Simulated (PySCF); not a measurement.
## First hyperpolarisability: SMILES C#CC(=C=CC#N)C#N, C$_{7}$H$_{2}$N$_{2}$

Cartesian coordinates in Å; atom numbers follow the order of the lines, from 1:
```xyz
11

C     2.5940    1.3167    0.5180
C     1.7387    0.5302    0.1781
C     0.7451   -0.4184   -0.2215
C    -0.5136   -0.0703   -0.4450
C    -1.7539    0.2807   -0.6816
C    -2.7690    0.2898    0.3247
N    -3.6105    0.3092    1.1209
C     1.1362   -1.7951   -0.3863
N     1.4608   -2.8985   -0.5209
H     3.3505    2.0188    0.8205
H    -2.0502    0.5880   -1.6946
```

Computed, not measured: quadratic response CAM-B3LYP/aug-cc-pVDZ first hyperpolarisability, Taylor convention, gas phase in PySCF. Geometry: PBE0-D3(BJ)/def2-SVP.

(1) What is the first hyperpolarisability, and how does it disperse?

(2) Which lowest excitations, dipole and polarisabilities go with it?

Results:

(1) In au, Taylor convention; the vector part is βᵢ = ⅓ Σⱼ (βᵢⱼⱼ + βⱼᵢⱼ + βⱼⱼᵢ); β∥ is 3/5 of the vector part along the dipole, the dipole points from − to +:
```
                   process  λ (nm)  β vector norm    β∥  β HRS  depolarisation ratio
           static β(0;0,0)       ∞          110.4   4.4   50.8                  3.74
second harmonic β(−2ω;ω,ω)    1907          124.6   6.5   56.9                  3.82
         Pockels β(−ω;ω,0)    1907          114.9   5.0      –                     –
second harmonic β(−2ω;ω,ω)    1064          165.7  13.3   74.7                  3.98
         Pockels β(−ω;ω,0)    1064          125.7   6.7      –                     –
```

(2) S1 4.74 eV (f = 0.000); S2 5.05 eV (f = 0.000); S3 5.31 eV (f = 0.353); dipole 4.41 D; isotropic α 98.8 au static, 99.3 au at 1907 nm, 100.5 au at 1064 nm, 100.9 au at 953.5 nm, 106.0 au at 532 nm.

The PySCF run behind this (11 atoms in its input) took 42 s of wall time on one thread of Arm Neoverse V1, with a peak memory of 0.87 GiB. The host was shared with other jobs, which can slow a run.
